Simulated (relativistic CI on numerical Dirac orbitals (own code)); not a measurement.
**Line list: Electric-dipole lines, Cn III**

Calculated at this level of theory: Dirac-Coulomb-Breit CI, separate exchange-only KLI orbitals for each configuration, model QED (radiative potential, 1s self-energy scaled to tabulated hydrogen-like ionisation energies up to Z = 110 and extrapolated), valence Slater integrals scaled by 0.85, P86 correlation energy added to each configuration (own radial code, finite nucleus).

Configuration list (outside the closed core [Rn] 5f14): 6d9 7s, 6d10, 6d8 7s2, 6d9 7p, 6d7 7s2 7p, 6d9 7d, 6d8 7s 7p, 6d8 7s 6f, 6d9 8s, 6d8 7s 8s, 6d7 7s2 6f, 6d9 8p, 6d8 7s 7d. Double excitations out of closed p, d and f shells are left out; levels of such configurations are missing from the list, as are those of other unlisted configurations, and high levels can miss mixing partners.

| λ vac (nm) | Lower | Upper | A (s⁻¹) | log gf | S velocity/length |
| --- | --- | --- | --- | --- | --- |
| 74.898 | 6d8 7s2 3F_4 [4] | 6d8 7s 7p 3G°_3 [126] | 3.69e+09 | 0.34 | 0.55 |
| 76.271 | 6d8 7s2 3F_3 [7] | 6d7 7s2 7p 3D°_2 [174] | 9.97e+09 | 0.64 | 0.55 |
| 76.558 | 6d8 7s2 3F_4 [4] | 6d7 7s2 7p 3D°_3 [119] | 4.41e+09 | 0.43 | 0.57 |
| 77.331 | 6d8 7s2 3F_4 [4] | 6d7 7s2 7p 3D°_3 [114] | 4.50e+09 | 0.45 | 0.57 |
| 78.292 | 6d8 7s2 3F_3 [7] | 6d7 7s2 7p 3F°_3 [169] | 9.22e+09 | 0.77 | 0.59 |
| 78.454 | 6d8 7s2 3F_3 [7] | 6d7 7s2 7p 3G°_4 [167] | 3.38e+09 | 0.45 | 0.58 |
| 78.914 | 6d8 7s2 3F_4 [4] | 6d7 7s2 7p 3F°_4 [108] | 3.55e+09 | 0.47 | 0.58 |
| 78.926 | 6d8 7s2 1G_4 [12] | 6d8 7s 7p 1G°_4 [198] | 9.47e+09 | 0.90 | 0.56 |
| 79.755 | 6d8 7s2 3F_3 [7] | 6d7 7s2 7p 3G°_4 [161] | 5.01e+09 | 0.63 | 0.57 |
| 80.272 | 6d8 7s2 3F_4 [4] | 6d7 7s2 7p 3F°_4 [104] | 7.37e+09 | 0.81 | 0.58 |
| 80.393 | 6d8 7s2 1G_4 [12] | 6d8 7s 7p 1H°_5 [191] | 7.78e+09 | 0.92 | 0.61 |
| 80.424 | 6d8 7s2 3F_2 [10] | 6d7 7s2 7p 3G°_3 [179] | 8.08e+09 | 0.74 | 0.57 |
| 80.791 | 6d8 7s2 1G_4 [12] | 6d7 7s2 7p 1G°_4 [187] | 4.78e+09 | 0.62 | 0.60 |
| 81.090 | 6d8 7s2 3F_4 [4] | 6d8 7s 7p 3G°_5 [101] | 3.76e+09 | 0.61 | 0.61 |
| 83.703 | 6d9 7s 3D_2 [5] | 6d8 7s 7p 5D°_3 [113] | 3.29e+09 | 0.38 | 0.60 |
| 83.850 | 6d8 7s2 3F_4 [4] | 6d8 7s 7p 3G°_5 [89] | 6.07e+09 | 0.85 | 0.56 |
| 84.427 | 6d9 7s 3D_3 [1] | 6d9 7p 3F°_4 [84] | 2.87e+09 | 0.44 | 0.66 |
| 87.768 | 6d9 7s 1D_2 [2] | 6d8 7s 7p 1F°_3 [82] | 2.41e+09 | 0.29 | 0.60 |
| 89.164 | 6d9 7s 3D_3 [1] | 6d8 7s 7p 3D°_3 [76] | 3.66e+09 | 0.49 | 0.63 |
| 91.720 | 6d9 7s 3D_3 [1] | 6d8 7s 7p 3F°_4 [71] | 2.28e+09 | 0.41 | 0.66 |

Terms are leading LS components. Brackets give the number of a level in order of energy, since labels repeat. The list gives strong lines, with weight on those to low levels, among the lowest 200 of 794 levels, so that lines to higher ones, which can be the strongest, are missing, and without lines across small gaps between configurations, and without 31 lines that miss the measured interval by over 3.5 %, start from a term whose rates miss tabulated ones by over 60 %, have gauges far apart or, lacking measured levels, span too small a gap for the errors found; lines with a level outside our table were not tested and can miss by more. Levels whose partners in the same complex of configurations lie outside the list can be far off, and so can their lines. Rates are taken at the computed energies, electric ones in the length gauge. A velocity-to-length ratio far from 1 marks an uncertain rate.

Correlation outside the listed configurations is missing or only estimated: errors of thousands of cm⁻¹ between configurations and terms are usual at this charge. Rates and lifetimes follow the computed energies and can be off by large factors. The fine structure of a lone outer electron comes out too small, for d and f at times inverted, and misplaced configurations move strength between like terms.

LS names give the leading component of a level, which can be under half, so a name can repeat, a term be missing and a line seem to break the LS rules.

Run time: the run behind this took 5.5 s of wall time on one thread of Intel Xeon Platinum 8259CL (Skylake/Cascade Lake). The host was shared with other jobs.
